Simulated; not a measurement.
A set of 12 reactions (carbene extrusion), with CCSD(T)/CBS values in kJ/mol:

```csv
reaction,ΔE
`C[SiH2]C1=NC1` → `[SiH3]C1=NC1` + `[CH2]` (triplet),483.1
`[BH2][GeH2][SiH2]C` → `[BH2][GeH2][SiH3]` + `[CH2]` (triplet),475.5
`CN1C[SiH]1O` → `[CH2]` (triplet) + `O[SiH]1CN1`,409.7
`CBCNC` → `CBNC` + `[CH2]` (triplet),259.8
`FCC(F)(F)COC(F)(F)F` → `F[C]F` + `FCCOC(F)(F)F`,261.4
`C[NH][Zr]([F])([F])[F]` → `[CH2]` (triplet) + `[NH2][Zr]([F])([F])[F]`,398.1
`CC=C=C[SiH3]` → `C=C=C[SiH3]` + `[CH2]` (triplet),442.1
`CC(O)[SiH2]O` → `[CH2]` (triplet) + `OC[SiH2]O`,447.6
`C[SiH](O)S[SiH3]` → `[CH2]` (triplet) + `O[SiH2]S[SiH3]`,487.6
`FC([SiH3])I` → `[CH]F` + `[SiH3]I`,253.9
`CN([SiH3])[SiH2]F` → `[CH2]` (triplet) + `F[SiH2]N[SiH3]`,394.0
`CC1N=C[Se]1` → `C1=NC[Se]1` + `[CH2]` (triplet),455.6
```

Computed with an electronic-structure code on PBE0-D4/def2-TZVP structures; ΔE is electronic, products minus reactants. CBS: MP2 limit from def2 TZ/QZ plus the TZ coupled-cluster correction, frozen cores. This one scheme is used for every species. Functionals use def2-TZVPP. B3LYP here is the variant with VWN-RPA as its local correlation; programs differ in this. Triplets are unrestricted, without spin–orbit coupling. def2 core potentials past Kr. For Ge, I, Se, Zr outer-core shells are correlated without core-valence functions, which leaves a few kJ/mol of doubt a bond. Scalar relativity is left out up to krypton. Each species was taken in one conformer, which may not be the lowest.

Problem. Give the mean, mean absolute and largest difference (level minus CCSD(T)/CBS, kJ/mol) for: PBE-D4, r2SCAN-D4, B3LYP-D4, ωB97X-V, PBE, PBE0, B3LYP, HF/def2-TZVPP, CCSD(T)/def2-TZVPP, HF/def2-QZVPP, MP2/def2-QZVPP, SCS-MP2/def2-QZVPP, HF/CBS(def2), CCSD/CBS(def2). (An estimate is asked.)

Solution. The program gave:
```tsv
level	mean	mean absolute	largest
PBE-D4	8.2	8.2	23.5
r2SCAN-D4	-15.2	20.9	-23.0
B3LYP-D4	-5.8	6.3	-9.0
ωB97X-V	9.5	9.5	15.8
PBE	0.7	3.4	15.2
PBE0	-4.8	8.3	12.5
B3LYP	-17.6	17.6	-21.5
HF/def2-TZVPP	-133.1	133.1	-153.7
CCSD(T)/def2-TZVPP	-10.2	10.2	-12.9
HF/def2-QZVPP	-133.2	133.2	-153.6
MP2/def2-QZVPP	10.5	10.5	21.3
SCS-MP2/def2-QZVPP	8.8	8.8	12.1
HF/CBS(def2)	-133.2	133.2	-153.6
CCSD/CBS(def2)	-10.3	10.3	-12.4
```

The largest T1 diagnostic in the set is 0.018, for `[CH]F` (customary mark 0.02).

CCSD(T)/CBS is a level of theory with its own doubt, and the functionals carry their triple-zeta basis error, so these figures describe this set and don't rank the functionals.

Wall times of runs on species here (3 to 15 atoms): PBE-D4/def2-TZVPP single point (27 runs), 0.5 to 4.4 s each on 2 to 4 threads, plus one NVIDIA H100 GPU for 2 of the runs; B3LYP-D4/def2-TZVPP single point (27 runs), 0.66 to 9 s each on 2 to 4 threads, plus one NVIDIA H100 GPU for 2 of the runs; MP2/def2-QZVPP single point (23 runs), 6 to 39 s each on 2 to 4 threads, plus one NVIDIA H100 GPU for 2 of the runs; PBE0-D4/def2-TZVP vibrational analysis (25 runs), 1.9 s to 3.6 min each on 2 to 4 threads, plus one NVIDIA H100 GPU for 2 of the runs. They ran on various AMD EPYC, Arm Neoverse and Intel Xeon processors (where recorded). Some hosts and some GPUs were shared, and the program was a development build.
